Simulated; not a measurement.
`[SiH3]CC[SiH3]` + `[OH][Ge][Cl]` → `[SiH3][O][Ge][Cl]` + `CC[SiH3]`  (ligand exchange at the Si–C bond)

Gas-phase electronic energies from the program, PBE0-D4/def2-TZVP geometries. CCSD(T)/CBS adds triple-zeta CCSD(T) − MP2 to the extrapolated MP2 energy (def2 sets, frozen cores). For Ge outer-core shells are correlated without core-valence functions, which leaves a few kJ/mol of doubt a bond. Scalar relativity is left out up to krypton. Each species was taken in one conformer, which may not be the lowest.

`[SiH3]CC[SiH3]`:

Z-matrix (Å, degrees):
```
Si
C 1 1.878
H 1 1.489 2 109.9
H 1 1.489 2 111.4 3 120.5
H 1 1.489 2 109.9 3 -118.9
C 2 1.534 1 112.8 3 59.6
H 2 1.096 1 108.4 3 -63.1
H 2 1.096 1 108.4 3 -177.6
Si 6 1.878 2 112.8 1 -179.6
H 6 1.096 2 110.5 1 58.8
H 6 1.096 2 110.6 1 -58.0
H 9 1.489 6 109.9 2 59.4
H 9 1.489 6 109.9 2 -59.6
H 9 1.489 6 111.4 2 179.9
```

`[OH][Ge][Cl]`:

```xyz
4

O     0.937   -0.669    0.091
Ge    0.257    0.775    0.860
Cl   -1.598    0.937   -0.334
H     0.403   -1.042   -0.618
```

`[SiH3][O][Ge][Cl]`:

```xyz
7

Si   -0.539    0.742    0.118
O     0.672    0.198   -0.871
Ge    1.680   -1.241   -1.059
Cl    0.884   -2.458    0.606
H    -0.907    2.102   -0.347
H    -1.722   -0.150    0.028
H    -0.069    0.808    1.524
```

`CC[SiH3]`:

Cartesian coordinates in Å:
```
C -0.427 -1.320 -0.307
C 0.470 -0.327 0.426
Si 0.095 1.464 0.010
H -0.185 -2.352 -0.043
H -0.324 -1.225 -1.391
H -1.481 -1.158 -0.066
H 1.523 -0.517 0.194
H 0.373 -0.451 1.510
H -1.313 1.796 0.365
H 0.271 1.704 -1.450
H 0.999 2.386 0.751
```

```json
{"level": "SCS-MP2/def2-TZVPP", "ΔE (kcal/mol)": "-26.4"}
{"level": "CCSD/CBS(def2)", "ΔE (kcal/mol)": "-25.6"}
```

Task: What does CCSD(T)/CBS give? (An estimate is asked.)

Result: Computed: -25.0 kcal/mol. The listed levels differ from it by -1.4, -0.6 kcal/mol.

Largest T1 diagnostic among the species: 0.014.

From PBE to PBE0 (25 % exact exchange), in def2-TZVPP and without D4, ΔE moves by −1.3 kcal/mol. In def2-TZVPP, CCSD(T) changes the Hartree–Fock value by +4.9 kcal/mol (the triples alone add +0.6 kcal/mol) and MP2 changes it by +4.5 kcal/mol.

CCSD(T)/CBS has its own doubt, a few kJ/mol and more with outer-core shells, so smaller differences from it don't rank the levels.

Wall times of runs on species here (4 to 14 atoms): PBE0-D4/def2-TZVPP single point (4 runs), 2.4 to 4.8 s each on 2 to 4 threads; PBE0-D4/def2-TZVP relaxation (4 runs), 15 to 99 s each on 2 to 4 threads; CCSD(T)/def2-TZVPP single point (4 runs), 28 s to 2.1 min each on 2 to 4 threads; PBE0-D4/def2-TZVP vibrational analysis (3 runs), 82 s to 2.4 min each on 2 threads. The processor was AMD EPYC 7B13 (where recorded). Some hosts were shared with other jobs. The program was a development build.
